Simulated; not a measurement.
A made-up structure of CHBFSi, doublet:

C1  (-0.430, 0.555, -0.251)
Si2  (0.996, 1.295, 0.447)
B3  (0.330, -0.606, 0.202)
F4  (-1.424, 0.773, 0.636)
H5  (-1.388, 0.646, -0.750)
(Å)

It is relaxed with PBE-D4/def2-SVP and then PBE0-D4/def2-TZVP. Atoms count as bonded within 1.22 times the sum of their covalent radii (H–H: 0.88 Å). The end point is not checked to be a true minimum.

(1) Does its bonding change? (A judgement: the text doesn't fix the answer.)

## Answers

(1) By the calculation: Yes. Formed: none; broken: C1–Si2.

Where it ends: The first stage lowers the energy by 4.59 eV in 14 steps. It ends as CHBFSi ([F][CH][B][Si]):
C1  (-1.037, 0.465, -0.098)
Si2  (2.201, 0.796, 0.470)
B3  (0.359, 0.609, 0.215)
F4  (-2.007, 0.388, 0.810)
H5  (-1.432, 0.406, -1.112)
(Å)

Labels in which every atom is bracketed show which atoms are joined, not bond orders.

For scale, one of the runs: PBE0-D4/def2-TZVP relaxation, 136 basis functions, launched by `dft run in.yaml --threads 2 --pin off --events-out ev --progress --plain --max-ram 4352MiB`. The run took about 34 s on 2 CPU threads of an Arm Neoverse V2 (shared host).
